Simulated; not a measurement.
A set of 12 reactions (substitution), with CCSD(T)/CBS values in kJ/mol:

```
                                                          reaction     ΔE
            `C=CCCCCCC` + `[OH][AlH2]` → `C=C[O][AlH2]` + `CCCCCC`   37.6
        `CC(C)(C)C[Si](C)(F)F` + H₂S → `CC(C)(C)CS` + `C[SiH](F)F`   48.1
                           `OC#C[SiH3]` + NH₃ → `NC#C[SiH3]` + H₂O  -41.2
         `C=C([SiH3])[NH][AlH2]` + H–F → `C=C(F)[NH][AlH2]` + SiH₄   52.7
                           `C/C(F)=C\O` + NH₃ → `N/C(F)=C\O` + CH₄   -1.2
                           `CCC(C)C#N` + `CBO` → `CBOCC` + `CCC#N`   45.6
                       `NC/C(O)=C\F` + NH₃ → `N/C(O)=C\F` + CH₃NH₂   32.1
                  `N#COCO` + `[OH][GaH2]` → `N#C[O][GaH2]` + `OCO`  -32.9
                             `C#C/C=C/F` + NH₃ → `N/C=C\F` + `C#C`   43.5
`OC[SiH2][SiH3]` + `[NH2][AlH2]` → `OC[NH][AlH2]` + `[SiH3][SiH3]`   20.5
                            `C=CCCCCCC` + HCl → `C=CCCCl` + `CCCC`   16.3
                           `C=CCCCCCC` + `BO` → `BOCCC` + `C=CCCC`   34.4
```

Gas-phase electronic energies from the program, PBE0-D4/def2-TZVP geometries. CCSD(T)/CBS adds triple-zeta CCSD(T) − MP2 to the extrapolated MP2 energy (def2 sets, frozen cores). This one scheme is used for every species. Double bonds are as drawn, so ΔE can hold a change between cis and trans. DFT in def2-TZVPP. B3LYP here is the variant with VWN-RPA as its local correlation; programs differ in this. For Ga outer-core shells are correlated without core-valence functions, which leaves a few kJ/mol of doubt a bond. Scalar relativity is left out up to krypton. One conformer a species, not always the lowest.

Q: Give the mean, mean absolute and largest difference (level minus CCSD(T)/CBS, kJ/mol) for: PBE-D4, PBE0-D4, B3LYP-D4, ωB97M-V, B2PLYP, r2SCAN, B3LYP, HF/def2-TZVPP, MP2/def2-TZVPP, SCS-MP2/def2-TZVPP, CCSD(T)/def2-TZVPP, SCS-MP2/def2-QZVPP, HF/CBS(def2), MP2/CBS(def2). (An estimate is asked.)

A: Computed: 
```csv
level,mean,mean absolute,largest
PBE-D4,-4.5,6.1,-14.9
PBE0-D4,-3.9,5.0,-13.8
B3LYP-D4,-6.0,7.0,-17.4
ωB97M-V,-3.5,4.8,-18.4
B2PLYP,-6.0,6.8,-19.7
r2SCAN,-5.7,7.4,-25.5
B3LYP,-10.2,10.9,-31.6
HF/def2-TZVPP,-12.9,13.7,-42.7
MP2/def2-TZVPP,1.9,3.1,7.3
SCS-MP2/def2-TZVPP,-1.6,2.6,-7.4
CCSD(T)/def2-TZVPP,-1.0,2.6,-8.2
SCS-MP2/def2-QZVPP,-1.0,1.6,-5.8
HF/CBS(def2),-13.0,13.7,-41.8
MP2/CBS(def2),2.8,4.2,10.8
```

The largest T1 diagnostic in the set is 0.015, for `N#C[O][GaH2]` (customary mark 0.02).

CCSD(T)/CBS is a level of theory with its own doubt, and the functionals carry their triple-zeta basis error, so these figures describe this set and don't rank the functionals.

Wall-clock times of runs on species here (2 to 24 atoms): PBE-D4/def2-TZVPP single point (43 runs), 0.2 to 21 s each on 2 to 6 threads, plus one NVIDIA H100 GPU for 5 of the runs; B97M-V/def2-TZVPP single point (35 runs), 0.45 to 46 s each on 2 to 6 threads, plus one NVIDIA H100 GPU for 4 of the runs; MP2/def2-QZVPP single point (30 runs), 3.5 to 46 s each on 2 to 6 threads, plus one NVIDIA H100 GPU for 7 of the runs; PBE0-D4/def2-TZVP vibrational analysis (31 runs), 0.8 s to 5 min each on 2 to 4 threads, plus one NVIDIA H100 GPU for one of the runs. They ran on various AMD EPYC and Arm Neoverse processors (where recorded). Some hosts and some GPUs were shared, and the program was a development build.
